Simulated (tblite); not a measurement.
Compound: C7H5FN (doublet state).
Cartesian coordinates in Å at the GFN2-xTB level; atoms count from 1:
```xyz
14
C7H5FN angstrom
N      3.100    0.605   -0.255
C      2.210   -0.269   -0.102
C      0.758   -0.073   -0.038
C      0.150    1.154   -0.146
C     -1.187    1.391   -0.094
C     -2.002    0.275    0.085
F     -3.334    0.445    0.145
C     -1.468   -0.998    0.202
C     -0.101   -1.170    0.142
H      2.751    1.559   -0.343
H      2.549   -1.297   -0.005
H     -1.623    2.373   -0.184
H     -2.132   -1.838    0.339
H      0.328   -2.158    0.232
```

Computed geometry: GFN2-xTB, gas phase. This method treats the open shell by occupation alone, without spin polarisation.

Take the most abundant isotopes and a rigid rotor. The values belong to one conformer with, in the numbering `[H]/[N:1]=[CH:2]\[c:3]1[c:4][cH:5][c:6]([F:7])[cH:8][cH:9]1`, N1–C2–C3–C4 0°.

What are A, B and C (MHz)?

Ia = 94.32, Ib = 514.21, Ic = 608.53 u·Å²; 505379 MHz·u·Å²/I gives A = 5358, B = 982.8, C = 830.5 MHz.

Classify the top.

A near-prolate asymmetric top; Ray's κ = -0.933.

What does the inertial defect say?

Planar: Δ = Ic − Ia − Ib = 0.00 u·Å². For a rigid frame Δ = −2 Σ m c², so it vanishes when all atoms lie in the ab plane; here none is more than 0.01 Å from it.

Estimate the classical rotational partition function at 25 K, 50 K and 298.15 K.

Point group Cs, symmetry number σ = 1; q = (√π/σ)·√((kT/h)³/(ABC)), k/h = 20836.6 MHz/K: 10100 at 25 K, 28500 at 50 K, 415000 at 298.15 K.

For this open shell read J as N, the rotation without spin; fine and hyperfine splittings come on top. Its GFN2-xTB frequencies are all real (lowest 72 cm⁻¹). Constants of a rigid frame at the computed geometry: no zero-point averaging, no centrifugal distortion.

Time: 0.12 s of wall time. Hardware: an Arm Neoverse V2 with one thread, shared host with 96 logical CPUs at a one-minute load of 39. This is the geometry optimisation.
